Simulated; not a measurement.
Basis-set extrapolation for CH4BFSSi, SMILES `FB1[SiH2]CS1` (PBE0-D4/def2-TZVP geometry, frozen core, the Gaussian-basis code of the program). Multiplicity 1, RHF reference.

```
                      def2-TZVPP   def2-QZVPP
                 HF  -850.936467  -850.963548
    MP2 correlation    -0.802652    -0.868347
CCSD(T) correlation    -0.882074      not run
```

Energies in hartree. Use E(X) = E(∞) + A·exp(−7.88·√X) for Hartree–Fock and E(X) = E(∞) + B·X^(−2.97) for correlation, with X = 3 and 4, and add CCSD(T) minus MP2 of the smaller set to the MP2 limit.

**Question.** What is the CCSD(T) energy at the basis-set limit?

**Answer.** HF limit: -850.963548 + (-0.027081) × 0.13774 = -850.96728. MP2 limit: -0.868347 + (-0.065695) × 0.74074 = -0.91701. Higher-order term: -0.882074 − (-0.802652) = -0.07942. Total: -851.96371 hartree, 381.1 kJ/mol below CCSD(T)/def2-TZVPP.

Wall-clock times of runs on this molecule (9 atoms): PBE0-D4/def2-TZVPP single point, 2.3 s; CCSD(T)/def2-TZVPP single point, 74 s. They ran on 4 threads of Arm Neoverse V2. The hosts were shared, so the times are rough. The program was a development build.
